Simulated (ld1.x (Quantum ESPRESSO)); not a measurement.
silver: PAW pseudisation with PBE, fully relativistic reference atom.

Ag, PAW, made with ld1.x (Quantum ESPRESSO) 7.5 (PBE, fully relativistic). Core [Ar] 3d10, reference 4s2 4p6 4d10 5s0.5 5p0 (charge +0.5). Waves: 4s (bound): rcut 1.55, rcutus 1.80 bohr; 5s (bound): rcut 1.55, rcutus 1.80 bohr; 4p (bound): rcut 1.45, rcutus 1.75 bohr; 5p (bound, empty): rcut 1.45, rcutus 1.75 bohr; 4d (bound): rcut 1.05, rcutus 1.45 bohr; 4d channel at 1.9 Ry: rcut 1.05, rcutus 1.45 bohr. Local part: all-electron potential smoothed inside 1.20 bohr (lloc = -2). Core correction: Bessel-smoothed model core, default radius (core density twice the valence density). Augmentation charge: PSQ, inside the norm-conserving radii.

Open shells are filled in proportion to 2j + 1 (rel_dist='average').

All-electron outer shells of the reference configuration (PBE, scalar-relativistic, ld1.x):

```csv
shell,level (eV),outermost node (bohr),outermost maximum (bohr)
3d,-362.35,–,0.27
4s,-98.98,0.44,0.82
4p,-62.51,0.44,0.88
4d,-11.37,0.43,1.04
5s,-7.71,1.11,2.43
5p,-3.34,1.25,3.36
```

(1) Is a potential produced?

Answers

(1) No. ld1.x (Quantum ESPRESSO) 7.5 stopped with "new_paw_hamiltonian: negative rho": the spherical valence density built from the smooth waves and the augmentation charge turned negative at some radius.

The run behind this lasted 0.22 s of wall time on one thread (processor not recorded).
